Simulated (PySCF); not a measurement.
**Where the electron goes**

Species: C4H9BGeS.
Atom-mapped SMILES: `[CH:1]#[C:2][BH:3][CH2:4][GeH2:5][S:6][CH3:7]` (hydrogens: H8 on C1; H9 on B3; H10, H11 on C4; H12, H13 on Ge5; H14, H15, H16 on C7)

Cartesian coordinates in Å at the GFN2-xTB level; atoms count from 1:
```xyz
16
C4H9BGeS angstrom
C     -1.806    2.098   -1.042
C     -1.836    0.934   -0.728
B     -1.838   -0.520   -0.342
C     -0.607   -1.407   -0.699
Ge     0.680   -1.442    0.842
S      1.335    0.562    1.510
C      1.796    1.266   -0.112
H     -1.791    3.117   -1.305
H     -2.745   -0.957    0.259
H     -0.859   -2.454   -0.867
H     -0.035   -1.052   -1.558
H      1.899   -2.241    0.382
H      0.131   -2.142    2.062
H      2.258    2.226    0.093
H      2.508    0.616   -0.612
H      0.902    1.404   -0.713
```

Theory: TDDFT B3LYP/def2-SVPD, vertical, gas phase, core orbitals frozen in the response (PySCF). Relativistic effects, spin–orbit coupling among them, are left out although an element past zinc is present.

Kohn–Sham orbitals with the atoms that hold most of them (Löwdin shares over 4%, at most four atoms; ? is withheld):

```
orbital  ε (eV)                            atoms
 HOMO-3   -8.44   C2 28%, C1 26%, S6 18%, Ge5 8%
 HOMO-2   -8.13  S6 40%, Ge5 12%, C2 10%, C4 10%
 HOMO-1   -7.78     C1 37%, C2 32%, B3 9%, C4 7%
   HOMO   -6.51                                ?
   LUMO       ?                                ?
 LUMO+1   -0.15    S6 37%, Ge5 18%, C4 9%, C7 8%
 LUMO+2    0.04   Ge5 22%, B3 13%, S6 9%, H13 8%
```

Question: Which atoms hold the LUMO, and with what shares?

Answer: B3 (bonded to 2 C and H) 33%; C1 (bonded to C and H) 19%; C2 (bonded to B and C) 18%; C4 (bonded to B, Ge and 2 H) 9%. By element: carbon 46% or more, boron 33%.

Question: Which atoms hold the HOMO, and with what shares?

Answer: S6 (bonded to C and Ge) 71%; C7 (bonded to S and 3 H) 10%; Ge5 (bonded to C, S and 2 H) 8%.

Question: What is the LUMO energy, and the HOMO–LUMO gap?

Answer: ε(LUMO) = -2.19 eV; the gap is 4.31 eV (0.1586 hartree).

Question: How does S1 compare with the orbital gap of 4.31 eV?

Answer: S1 is at 3.55 eV (f = 0.0024), 0.77 eV below the gap, made of HOMO→LUMO (100%). Without the coupling terms of the response equations the lowest excitation would equal the gap.

Question: Give energy, strength and leading configuration of S1, S2, S3 and S4, and follow the Löwdin shares of the leading atoms from the occupied to the empty orbital.

Answer: 
- S1 (3.55 eV, f 0.0024), HOMO→LUMO (100%): S6 71% → at most 9%, C7 10% → at most 9%, B3 at most 4% → 33%, C1 at most 4% → 19%
- S2 (4.20 eV, f 0.0028), HOMO-1→LUMO (98%): C1 37% → 19%, C2 32% → 18%, B3 9% → 33%
- S3 (5.20 eV, f 0.053), HOMO-2→LUMO (96%): S6 40% → at most 9%, Ge5 12% → at most 9%, B3 at most 11% → 33%, C1 at most 11% → 19%
- S4 (5.23 eV, f 0.011), HOMO→LUMO+1 (97%): S6 71% → 37%, C7 10% → 8%, Ge5 8% → 18%

Löwdin shares depend on the basis, the more so with diffuse functions.

One conformer stands for the species.

The TDDFT B3LYP/def2-SVPD run behind this (16 atoms in its input) took 47 s (wall time) on one thread of Arm Neoverse V1, with a peak memory of 0.9 GiB. The host was shared with other jobs.
